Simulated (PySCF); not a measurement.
hydrogen peroxide (H2O2), singlet, at a GFN2-xTB geometry. Base run: DF-M062X/6-311++G** (PySCF).

PySCF was given this input:
```python
from pyscf import gto, scf, dft
import numpy

mol = gto.M(
    atom='''
O    -0.023120    0.709965   -0.012564
O     0.023120   -0.709965    0.012564
H     0.913898    0.942485   -0.032627
H    -0.913898   -0.942485    0.032627
''',
    basis='6-311++g**',
    charge=0,
    spin=0,
    verbose=4,
)
print('smallest overlap eigenvalue', numpy.linalg.eigvalsh(mol.intor('int1e_ovlp'))[0])

mf = dft.RKS(mol)
mf.xc = 'm062x'
mf = mf.density_fit(auxbasis='def2-universal-jkfit')
mf.kernel()
mf.analyze()
```

The base run was repeated with changes; each row names its change, and settings that it needs were set with it.

```json
[
 {"change": "base", "ΔE vs base (µEh)": "0.0", "basis functions": "58", "orbitals kept": "58", "SCF cycles": "8", "outcome": "converged"},
 {"change": "remove_linear_dep_ threshold = 1e-2", "ΔE vs base (µEh)": "-", "basis functions": "58", "orbitals kept": "-", "SCF cycles": "50", "outcome": "not converged"},
 {"change": "uncontracted = on (with basis='unc-6-311++g**')", "ΔE vs base (µEh)": "…", "basis functions": "…", "orbitals kept": "…", "SCF cycles": "8", "outcome": "converged"},
 {"change": "remove_linear_dep_ threshold = 1e-6", "ΔE vs base (µEh)": "0.0", "basis functions": "58", "orbitals kept": "58", "SCF cycles": "8", "outcome": "converged"},
 {"change": "remove_linear_dep_ threshold = 1e-8", "ΔE vs base (µEh)": "0.0", "basis functions": "58", "orbitals kept": "58", "SCF cycles": "8", "outcome": "converged"},
 {"change": "remove_linear_dep_ threshold = 1e-5", "ΔE vs base (µEh)": "0.0", "basis functions": "58", "orbitals kept": "58", "SCF cycles": "8", "outcome": "converged"},
 {"change": "remove_linear_dep_ threshold = 1e-4", "ΔE vs base (µEh)": "0.0", "basis functions": "58", "orbitals kept": "58", "SCF cycles": "8", "outcome": "converged"},
 {"change": "remove_linear_dep_ threshold = 1e-3", "ΔE vs base (µEh)": "-", "basis functions": "58", "orbitals kept": "-", "SCF cycles": "50", "outcome": "not converged"},
 {"change": "cart = on", "ΔE vs base (µEh)": "…", "basis functions": "…", "orbitals kept": "…", "SCF cycles": "8", "outcome": "converged"}
]
```

Problem. Some entries are withheld; supply them.

Solution. 
- uncontracted = on (with basis='unc-6-311++g**'), ΔE vs base (µEh): -4638
- uncontracted = on (with basis='unc-6-311++g**'), basis functions: 88
- uncontracted = on (with basis='unc-6-311++g**'), orbitals kept: 88
- cart = on, ΔE vs base (µEh): -1076
- cart = on, basis functions: 60
- cart = on, orbitals kept: 60
